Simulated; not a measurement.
Ta XI, configuration [Kr] 4d10 4f(5/2: 5, 7/2: 7) 5s2 5p(1/2: 2, 3/2: 1) (not the ground configuration). All-electron calculation, Dirac Kohn-Sham, BLYP, spin-unpolarised, spherical densities, finite nucleus; Fermi nuclear charge, rms radius 5.3507 fm. Program: a radial shooting solver on a logarithmic mesh with Libxc functionals.

Normalised radial functions P(r) = r R(r) (large component), r in bohr:

```
   r/bohr * 4d5/2, o 5p3/2 (the largest magnitude, 1.55, reaches the edge; | marks zero, & curves that meet)
 0.001362                             &
  0.00156                             &
 0.001787                             &
 0.002048                             &
 0.002346                             &
 0.002688                             &
 0.003079                             &
 0.003528                             &
 0.004042                             &
  0.00463                             &
 0.005305                             &
 0.006029                             *o
 0.006908                             *o
 0.007914                             *o
 0.009067                             *o
  0.01039                             *o
   0.0119                             * o
  0.01363                             * o
  0.01562                             * o
   0.0179                             |* o
   0.0205                             |* o
  0.02349                             |*  o
  0.02691                             | * o
  0.03083                             | *  o
  0.03533                             |  * o
  0.04047                             |   *o
  0.04637                             |    &
  0.05312                             |    o *
  0.06086                             |   o   *
  0.06973                             | o       *
  0.07989                             o           *
  0.09153                           o |             *
   0.1049                         o   |              *
   0.1201                       o     |               *
   0.1376                      o      |              *
   0.1577                      o      |            *
   0.1807                       o     |        *
    0.207                         o   |   *
   0.2371                          *  o
   0.2717                   *         |   o
   0.3113            *                |       o
   0.3566       *                     |         o
   0.4086   *                         |          o
   0.4643  *                          |        o
    0.532   *                         |   o
   0.6095      *                    o |
   0.6983           *         o       |
      0.8               &             |
   0.9166           o        *        |
     1.05         o             *     |
    1.203          o               *  |
    1.378             o             * |
    1.579                 o          *|
    1.809                     o       *
    2.073                         o   *
    2.375                           o *
    2.721                            o*
    3.117                             &
    3.571                             &
```

4d5/2: eigenvalue -396.46 eV, 1 radial node at r = 0.225 bohr, <r> = 0.521 bohr, 90 % of the charge inside 0.779 bohr. 5p3/2: eigenvalue -188.38 eV, 3 radial nodes at r = 0.0826, 0.238, 0.586 bohr, <r> = 1.14 bohr, 90 % of the charge inside 1.61 bohr.

Time and hardware: the calculation behind this needed 0.16 s of wall time on one thread (processor not recorded).
